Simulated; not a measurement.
`NC[NH][GaH][Cl]` + HBr → `[Cl][GaH][Br]` + `NCN`  (ligand exchange at a Ga–N bond)

Isolated molecules relaxed with PBE0-D4/def2-TZVP; ΔE leaves out vibrations. CBS: MP2 limit from def2 TZ/QZ plus the TZ coupled-cluster correction, frozen cores. Functionals use def2-TZVPP. For Br, Ga outer-core shells are correlated without core-valence functions, which leaves a few kJ/mol of doubt a bond. Scalar relativity is left out up to krypton. Each species was taken in one conformer, which may not be the lowest.

`NC[NH][GaH][Cl]`:

Z-matrix (Å, degrees):
```
C
N 1 1.449
N 1 1.443 2 116.7
H 1 1.094 2 107.8 3 121.7
H 1 1.096 2 110.1 3 -122.4
Ga 2 1.806 1 127.3 3 -113.0
H 2 1.009 1 114.1 3 67.8
H 3 1.012 1 111.1 2 -65.3
H 3 1.013 1 110.5 2 53.7
Cl 6 2.148 2 113.8 1 179.9
H 6 1.547 2 125.3 1 0.3
```

HBr:

```xyz
2

Br    0.542   -0.143    0.436
H    -0.542    0.143   -0.436
```

`[Cl][GaH][Br]`:

Cartesian coordinates in Å:
```
Cl 1.009 1.780 0.178
Ga -0.199 0.036 -0.008
Br 0.931 -1.934 -0.084
H -1.741 0.119 -0.086
```

`NCN`:

Z-matrix (Å, degrees):
```
C
N 1 1.459
N 1 1.440 2 113.7
H 1 1.094 2 106.9 3 -119.6
H 1 1.099 2 113.6 3 122.8
H 2 1.013 1 110.9 3 166.8
H 2 1.014 1 110.8 3 -74.4
H 3 1.012 1 110.9 2 70.0
H 3 1.014 1 109.4 2 -47.9
```

```json
{"level": "PBE-D4", "ΔE (kJ/mol)": "-74.4"}
{"level": "ωB97M-V", "ΔE (kJ/mol)": "-78.6"}
{"level": "B2PLYP", "ΔE (kJ/mol)": "-76.7"}
{"level": "PBE", "ΔE (kJ/mol)": "-77.7"}
{"level": "MP2/def2-TZVPP", "ΔE (kJ/mol)": "-71.0"}
{"level": "CCSD(T)/def2-TZVPP", "ΔE (kJ/mol)": "-70.6"}
{"level": "SCS-MP2/def2-QZVPP", "ΔE (kJ/mol)": "-72.4"}
{"level": "CCSD/CBS(def2)", "ΔE (kJ/mol)": "-74.6"}
```

Question: What does CCSD(T)/CBS give? (Best estimate.)

Answer: Computed: -71.5 kJ/mol. The listed levels differ from it by -2.9, -7.1, -5.2, -6.2, 0.5, 0.9, -0.9, -3.1 kJ/mol.

Largest T1 diagnostic among the species: 0.013.

In def2-TZVPP, CCSD(T) changes the Hartree–Fock value by +27.3 kJ/mol (the triples alone add +3.0 kJ/mol) and MP2 changes it by +27.0 kJ/mol. From PBE to PBE0 (25 % exact exchange), in def2-TZVPP and without D4, ΔE moves by −5.9 kJ/mol. The D4 term adds +5.1 kJ/mol with B3LYP and +3.0 kJ/mol with PBE0; it sums over pairs of atoms, weighted by their polarisabilities, and B3LYP, whose exchange is more repulsive, gets the larger term.

B3LYP here is the variant with VWN-RPA as its local correlation; programs differ in this.

CCSD(T)/CBS has its own doubt, a few kJ/mol and more with outer-core shells, so smaller differences from it don't rank the levels.

Wall-clock times of runs on species here (2 to 11 atoms): PBE-D4/def2-TZVPP single point (4 runs), 0.55 to 2.4 s each on 2 to 4 threads; B97M-V/def2-TZVPP single point (3 runs), 1.4 to 7.5 s each on 2 threads; CCSD(T)/def2-QZVPP single point, 6.5 s on 2 threads; PBE0-D4/def2-TZVP relaxation (4 runs), 2.5 to 35 s each on 2 to 4 threads; MP2/def2-QZVPP single point (3 runs), 10 to 24 s each on 2 to 4 threads; PBE0-D4/def2-TZVP vibrational analysis (3 runs), 3.5 to 65 s each on 2 threads. They ran on various AMD EPYC and Arm Neoverse processors (where recorded). Some hosts were shared, and the program was a development build.
